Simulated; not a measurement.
The numbers below are computed, except where a source is named.
All-electron atom: Ti V in [Ne] 3p6 4s2 (not the ground configuration).

Level of theory: non-relativistic Kohn-Sham, TPSS, spin-polarised, spherical densities, point nucleus; meta-GGA in the generalised Kohn-Sham scheme (a radial shooting solver on a logarithmic mesh with Libxc functionals).

Energy parts (eV):
part                      energy
total                 -22855.544
kinetic                22838.036
electron-nucleus      -52841.773
Hartree                 8217.615
exchange-correlation   -1069.423

Orbitals (lengths in bohr, moments of r in powers of bohr; <r^-3> diverges for s and p1/2):
orbital  occ.  eigenvalue (eV)      <r^4>      <r>  <r^-3>
1s          2        -4931.347  0.0001115  0.07012       -
2s          2        -615.3894    0.02780   0.3265       -
2p          6        -526.5327    0.02204   0.2902   258.3
3s          0        -131.5302      1.617   0.9470       -
3p          6        -106.8306      2.001   0.9796   36.69
3d          0         -68.8409      2.983    1.025   3.793
4s          2         -43.5875      44.96    2.243       -

The highest occupied level is 4s at -43.588 eV. The configuration is held as typed, so some empty levels lie below it. Summed over all electrons, <r^2> = 18.83 bohr^2, which gives a Langevin (diamagnetic) susceptibility term of -14.9 x 10^-6 cm^3/mol. The electron density at the nucleus is 7081 e/bohr^3. The density falls to 0.001 e/bohr^3 at r = 3.65 bohr. Virial ratio -V/T = 2.00077.

The run behind this took 0.09 s (wall time) on one thread (processor not recorded).
